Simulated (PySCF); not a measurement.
C3H9FGe.
InChI=1S/C3H9FGe/c1-5-3-2-4/h2-3,5H2,1H3

Torsions of this conformer, `[CH3:1][GeH2:2][CH2:3][CH2:4][F:5]`: C1–Ge2–C3–C4 -84°, Ge2–C3–C4–F5 40°.

The closed-shell ground state was solved at several levels (PySCF, density fitting, gas phase). The structure is a single GFN2-xTB conformer in the gas phase; no vibrational or solvent corrections. The calculation is non-relativistic and has no spin–orbit coupling, an omission that weighs most on germanium.

```
                       level  basis functions  total energy (Eh)  HOMO (eV)  LUMO (eV)  gap (eV)  dipole (D)
B3LYP/pcJ-1 (pcSseg-1 on Ge)              239         -2296.4286      -8.19       1.11      9.30        1.50
               PBE0/pcSseg-1              154         -2295.8280      -8.42       1.38      9.80        1.48
```

Question: What might CAM-B3LYP/def2-SVPD (193 basis functions) give for the same quantities?

Answer: Total energy -2296.1877 Eh, HOMO -9.76 eV, LUMO 1.21 eV, gap 10.97 eV, dipole 1.51 D.

Question: Over all these levels, which gives the widest orbital gap and which the narrowest?

Answer: CAM-B3LYP/def2-SVPD (range-separated hybrid) has the widest, 10.97 eV, and B3LYP/pcJ-1 (pcSseg-1 on Ge) (global hybrid, 20 % exact exchange) the narrowest, 9.30 eV. Functional and basis both differ between the two, so the spread mixes both effects.

Question: How far do the dipole and the HOMO energy spread over the levels?

Answer: The dipole runs from 1.48 to 1.51 D (mean 1.49 D) and the HOMO from -9.76 to -8.19 eV.

Timing: 3 timed runs behind this (inputs of 14 atoms) needed 34 to 94 s of wall time each, on one thread of Arm Neoverse N1. Among them: PBE0/pcSseg-1 NMR shielding, 34 s; TDDFT CAM-B3LYP/def2-SVPD, 66 s. This isn't a like-for-like benchmark. The hosts were shared with other jobs.
